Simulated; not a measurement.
Input (B3LYP-D3(BJ)/def2-TZVP):

Input:
```yaml
crystal:
  periodic: [false, false, false]
  atoms:
    - {symbol: Te, position_ang: [-0.00080759, 0.77563696, -0.01306963]}
    - {symbol: H, position_ang: [-1.16406992, -0.38827317, -0.00712886]}
    - {symbol: H, position_ang: [1.20807559, -0.34109830, 0.00542734]}
basis:
  gaussian:
    orbitals: def2-TZVP
hamiltonian:
  xc: b3lyp
  dispersion: d3bj
total_charge: 1
magnetization: {spin_polarized: true, initial_magnetization: 1}
relax: {f_tol: 0.002, max_steps: 150}
```

End of the output:

```
mean field evaluation 1: about -7318.5231 eV, gradient 1.0e1 eV
mean field evaluation 2: about -7318.8087 eV, gradient 8.8e0 eV
mean field evaluation 4: about -7319.0113 eV, gradient 3.9e-1 eV
mean field evaluation 8: about -7319.1177 eV, gradient 8.7e-3 eV
mean field evaluation 16: about -7319.1177 eV, gradient 2.5e-5 eV
mean field -7319.11771443 eV, -268.9726149290 hartree, gradient 2.5e-5 eV, S^2 0.753021; 0 other end points of the search recorded, 0 dependent functions left out
the calculation of the forces begins
reference -7319.11790267 eV, -268.9726218468 hartree; 13, 12 occupied and 49, 50 virtual orbitals, 511 factors
relax step   1: F+E_penalty+E_count = -7319.17112907 eV  Δ(F+E_penalty+E_count) = +0.000e0 eV  max|allowed force component| = 7.007e-1 eV/Å  Δτ_max = 0.0000 Å  (29 SCF iters, accepted)
these checks for a lower state are left out or cut short: starts, cluster_reference, orbital_swaps, neighbouring_geometries, increment
integrals: 0.01 GiB planned
511 factors; their error is unknown
mean field: 0.16 GiB planned
mean field -7319.12440809 eV, -268.9728609167 hartree, gradient 2.4e-5 eV, S^2 0.753205; 0 other end points of the search recorded, 0 dependent functions left out
the calculation of the forces begins
reference -7319.12459620 eV, -268.9728678297 hartree; 13, 12 occupied and 49, 50 virtual orbitals, 511 factors
relax step   2: F+E_penalty+E_count = -7319.17787620 eV  Δ(F+E_penalty+E_count) = -6.747e-3 eV  max|allowed force component| = 3.961e-1 eV/Å  Δτ_max = 0.0465 Å  (33 SCF iters, accepted)
these checks for a lower state are left out or cut short: starts, cluster_reference, orbital_swaps, neighbouring_geometries, increment
integrals: 0.01 GiB planned
511 factors; their error is unknown
mean field: 0.16 GiB planned
mean field evaluation 32: about -7319.1302 eV, gradient 1.7e-5 eV
mean field -7319.13019583 eV, -268.9730736120 hartree, gradient 1.7e-5 eV, S^2 0.753130; 0 other end points of the search recorded, 0 dependent functions left out
the calculation of the forces begins
reference -7319.13038426 eV, -268.9730805367 hartree; 13, 12 occupied and 49, 50 virtual orbitals, 511 factors
relax step   3: F+E_penalty+E_count = -7319.18360557 eV  Δ(F+E_penalty+E_count) = -5.729e-3 eV  max|allowed force component| = 1.571e-2 eV/Å  Δτ_max = 0.0241 Å  (32 SCF iters, accepted)
these checks for a lower state are left out or cut short: starts, cluster_reference, orbital_swaps, neighbouring_geometries, increment
integrals: 0.01 GiB planned
511 factors; their error is unknown
mean field: 0.16 GiB planned
mean field -7319.13023709 eV, -268.9730751283 hartree, gradient 1.8e-5 eV, S^2 0.753130; 0 other end points of the search recorded, 0 dependent functions left out
the calculation of the forces begins
reference -7319.13042545 eV, -268.9730820505 hartree; 13, 12 occupied and 49, 50 virtual orbitals, 511 factors
relax step   4: F+E_penalty+E_count = -7319.18365609 eV  Δ(F+E_penalty+E_count) = -5.052e-5 eV  max|allowed force component| = 1.813e-3 eV/Å  Δτ_max = 0.0036 Å  (33 SCF iters, accepted)
integrals: 0.01 GiB planned
511 factors; their error is unknown
mean field: 0.16 GiB planned
mean field -7319.13023709 eV, -268.9730751283 hartree, gradient 1.8e-5 eV, S^2 0.753130; 1 other end points of the search recorded, 0 dependent functions left out
the calculation of the forces begins
reference -7319.13042545 eV, -268.9730820505 hartree; 13, 12 occupied and 49, 50 virtual orbitals, 511 factors
Total energy: -7319.18384445 eV, -268.9750451626 hartree
Atom 0 at    -0.001189     0.799797    -0.013328 Å, force    -0.000004     0.000186    -0.000002 eV/Å
Atom 1 at    -1.163770    -0.400403    -0.006999 Å, force    -0.001809    -0.000129    -0.000009 eV/Å
Atom 2 at     1.208157    -0.353129     0.005555 Å, force     0.001813    -0.000057     0.000011 eV/Å
Dipole moment:     0.003315    -0.166802     0.001787 e Å
```
